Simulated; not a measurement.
Reactions of CH5BrSi, SMILES `C[SiH2]Br`.

Calculated with an electronic-structure code (gas phase, PBE0-D4/def2-TZVP geometries, no zero-point term in ΔE). CCSD(T)/CBS is the MP2 limit (def2-TZVPP, def2-QZVPP) plus CCSD(T) − MP2 in def2-TZVPP, frozen cores. This one scheme is used for every species, atoms too. Functionals use def2-TZVPP. Open shells (•) are unrestricted, without spin–orbit coupling. Spin–orbit coupling would lower the free atoms: clearly for Br. For Br outer-core shells are correlated without core-valence functions, so the limit isn't a true one: a few kJ/mol of doubt a bond, and 10 to 20 or more in all where bonds break to atoms. Scalar relativity is left out up to krypton. Each species was taken in one conformer, which may not be the lowest.

```
                                                     reaction  CCSD(T)/CBS(def2) (kcal/mol)
            `C[SiH2]Br` + `O[SiH3]` → `[SiH3]O[SiH2]Br` + CH₄                         -28.3
                                 `C[SiH2]Br` → HBr + `C[SiH]`                             ?
             `C[SiH2]Br` + `CC(=O)O` → `C[SiH2]OC(C)=O` + HBr                           3.0
                               `C[SiH2]Br` → Br• + `C[SiH2]`•                         103.2
                    `C[SiH2]Br` + `C=S` → `S=C[SiH2]Br` + CH₄                          -0.4
                                 `C[SiH2]Br` → `C[Si]Br` + H₂                          49.6
                                `C[SiH2]Br` → CH₄ + `[SiH]Br`                          46.1
                   `C[SiH2]Br` + `BNC` → `BN(C)[SiH2]C` + HBr                             ?
`C[SiH2]Br` + `[BH2][AlH][OH]` → `[BH2][AlH][O][SiH2]C` + HBr                          -3.1
          `C[SiH2]Br` + `OC1=NCN1` → `CN1CN=C1O` + `[SiH3]Br`                             ?
```

Q: Fill in the missing values. (An estimate is asked.)

A: Computed: `C[SiH2]Br` → HBr + `C[SiH]`: +80.2 kcal/mol; `C[SiH2]Br` + `BNC` → `BN(C)[SiH2]C` + HBr: +14.3 kcal/mol; `C[SiH2]Br` + `OC1=NCN1` → `CN1CN=C1O` + `[SiH3]Br`: +16.5 kcal/mol.

Largest T1 diagnostic: 0.016, for `C=S`.

Wall times of runs on species here (2 to 15 atoms): PBE0-D4/def2-TZVPP single point (21 runs), 0.05 to 5.5 s each on 2 to 4 threads, plus one NVIDIA H100 GPU for one of the runs; PBE0-D4/def2-TZVP vibrational analysis (19 runs), 0.15 s to 3.4 min each on 2 to 4 threads, plus one NVIDIA H100 GPU for one of the runs. They ran on various AMD EPYC, Arm Neoverse and Intel Xeon processors (where recorded). Some hosts and some GPUs were shared with other jobs. The program was a development build.
